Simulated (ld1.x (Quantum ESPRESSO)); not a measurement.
**BP86 TM dataset for neodymium (Nd), scalar-relativistic all-electron reference.**

neodymium, norm-conserving Troullier–Martins (Kleinman–Bylander form), made with ld1.x (Quantum ESPRESSO) 7.5 (BP86, scalar-relativistic). Core [Kr] 4d10, reference 4f4 5s2 5p6 5d1 6s1 6p0. Waves: 5s (bound): rc 1.35 bohr; 5d (bound): rc 2.65 bohr; 4f (bound): rc 1.20 bohr; 5p (bound): rc 2.35 bohr. Local part: the p channel. Core correction: none.

Occupied shells without a wave of their own: 6s. They enter only through the test configuration that unscreens the potential.

**Question.** Is a potential produced?

**Answer.** No. ld1.x (Quantum ESPRESSO) 7.5 stopped with "run_pseudo: Errors in PS-KS equation": the pseudo-atom solver did not find the valence states with the expected number of nodes, which is the usual sign of a ghost state. Before that it printed "Warning: n=2, l=0 expected 1 nodes, found 2".

The run behind this lasted 0.8 s of wall time on one thread (processor not recorded).
